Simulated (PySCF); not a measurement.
Gas-phase reaction: 2 MgH2 + 3 F2 → 2 MgF + 4 HF

Energies from PySCF (xtb for GFN2), thermal terms from the rigid-rotor harmonic-oscillator model, ideal gas at 1 bar. † marks an energy on the PBE0/def2-TZVP geometry and frequencies; other levels use their own. MP2 and CCSD(T) freeze the core. Open shells (unrestricted): MgF (multiplicity 2); the rest are closed-shell singlets. GFN2 has no spin-polarisation term. B3LYP is the form with VWN-RPA correlation. For Mg the outer core is correlated in a valence basis, which is rough. MgH2: computed as isolated molecules; such fragments, hydroxides, amides, oligomers or adducts are transient or little studied in the gas. MP2 isn't extrapolated to the basis-set limit; its ΔH°(298 K) is -1872.9 kJ in def2-SVP and -1943.2 kJ in def2-TZVPP. CCSD(T) isn't extrapolated to the basis-set limit; its ΔH°(298 K) is -1749.0 kJ in def2-SVP and -1807.2 kJ in def2-TZVPP. The harmonic model lacks anharmonicity and excited electronic states, which grow with temperature; levels with a mode under 35 cm⁻¹ are left out.

```json
[
 {"level": "B3LYP/def2-TZVP†", "ΔE electronic, kJ": "-1801", "ΔH°(298 K), kJ": "-1756", "ΔS°(298 K), J/K": "142", "ΔG°(600 K), kJ": "-1842"},
 {"level": "BLYP/def2-TZVP†", "ΔE electronic, kJ": "-1726", "ΔH°(298 K), kJ": "-1681", "ΔS°(298 K), J/K": "142", "ΔG°(600 K), kJ": "-1767"},
 {"level": "CCSD(T)/def2-SVP†", "ΔE electronic, kJ": "-1794", "ΔH°(298 K), kJ": "-1749", "ΔS°(298 K), J/K": "142", "ΔG°(600 K), kJ": "-1835"},
 {"level": "GFN2-xTB", "ΔE electronic, kJ": "-1219", "ΔH°(298 K), kJ": "-1169", "ΔS°(298 K), J/K": "130", "ΔG°(600 K), kJ": "-1246"},
 {"level": "HF/def2-TZVP†", "ΔE electronic, kJ": "-2022", "ΔH°(298 K), kJ": "-1977", "ΔS°(298 K), J/K": "142", "ΔG°(600 K), kJ": "-2063"},
 {"level": "MP2/def2-SVP†", "ΔE electronic, kJ": "-1918", "ΔH°(298 K), kJ": "-1873", "ΔS°(298 K), J/K": "142", "ΔG°(600 K), kJ": "-1959"},
 {"level": "MP2/def2-TZVPP†", "ΔE electronic, kJ": "-1988", "ΔH°(298 K), kJ": "-1943", "ΔS°(298 K), J/K": "142", "ΔG°(600 K), kJ": "-2029"},
 {"level": "PBE/def2-TZVP†", "ΔE electronic, kJ": "-1741", "ΔH°(298 K), kJ": "-1696", "ΔS°(298 K), J/K": "142", "ΔG°(600 K), kJ": "-1782"},
 {"level": "PBE0/def2-SVP†", "ΔE electronic, kJ": "-1765", "ΔH°(298 K), kJ": "-1720", "ΔS°(298 K), J/K": "142", "ΔG°(600 K), kJ": "-1806"},
 {"level": "r2SCAN/def2-TZVP†", "ΔE electronic, kJ": "-1812", "ΔH°(298 K), kJ": "-1768", "ΔS°(298 K), J/K": "142", "ΔG°(600 K), kJ": "-1854"},
 {"level": "ωB97M-V/def2-TZVP†", "ΔE electronic, kJ": "-1786", "ΔH°(298 K), kJ": "-1742", "ΔS°(298 K), J/K": "142", "ΔG°(600 K), kJ": "-1827"}
]
```
ΔH° is lowest at HF/def2-TZVP† and highest at GFN2-xTB. No reference value is set beside these.
